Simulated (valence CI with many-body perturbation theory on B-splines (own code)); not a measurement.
**Missing levels of Ac84+**

Level of theory: valence CI with perturbative core correlation (CI+MBPT): three valence electrons over a frozen Dirac-Fock core [He], a basis of 11 s, 11 p, 9 d, 7 f, 5 g, 2 h, 1 i functions for each j, with the one-electron correlation potential Σ1, the two-electron term Σ2, the three-electron term Σ3, Breit, model QED; selected CI, second order for the rest (own B-spline code, finite nucleus).

No measured spectrum was set against this ion. As an estimate, large intervals hold to a few tenths of a per cent, small ones and those within an open d or f shell to about a per cent.

```tsv
Level	E (eV)
(2s^2 2p1/2) J=1/2	0.0
(2s 2p1/2^2) J=1/2	380.8
(2s^2 2p3/2) J=3/2	3476.9
(2s 2p1/2 2p3/2) J=3/2 [a]	?
(2s 2p1/2 2p3/2) J=5/2	3790.8
(2s 2p1/2 2p3/2) J=1/2	3889.8
(2s 2p1/2 2p3/2) J=3/2 [b]	3890.1
(2p1/2^2 2p3/2) J=3/2	4279.8
(2s 2p3/2^2) J=5/2	?
(2s 2p3/2^2) J=1/2	?
(2s 2p3/2^2) J=3/2	7385.5
(2p1/2 2p3/2^2) J=3/2	?
(2p1/2 2p3/2^2) J=5/2	?
(2p1/2 2p3/2^2) J=1/2	7789.2
(2p3/2^3) J=3/2	11223.7
(2s^2 3s) J=1/2	16596.6
(2s^2 3p1/2) J=1/2	?
(2s 2p1/2 3s) J=1/2 [a]	16852.3
(2s 2p1/2 3s) J=3/2	16885.1
(2s 2p1/2 3s) J=1/2 [b]	16928.9
```

Levels are named by their leading jj configuration (3d3/2^4 stands for four electrons in 3d with j = 3/2), which in mixed levels can hold well under half, so a name can repeat and another be missing. Letters in brackets count levels of one name in rising energy.

Q: The levels stand in rising order. What does the calculation give for the missing energies?

A: (2s 2p1/2 2p3/2) J=3/2 [a] 3747.7; (2s 2p3/2^2) J=5/2 7242.7; (2s 2p3/2^2) J=1/2 7385.0; (2p1/2 2p3/2^2) J=3/2 7690.4; (2p1/2 2p3/2^2) J=5/2 7711.5; (2s^2 3p1/2) J=1/2 16718.4.

Cost: the run behind this needed 1.9 min of wall time on one thread of Intel Xeon Platinum 8581C (Emerald Rapids). The host was shared with other jobs, which can slow a run.
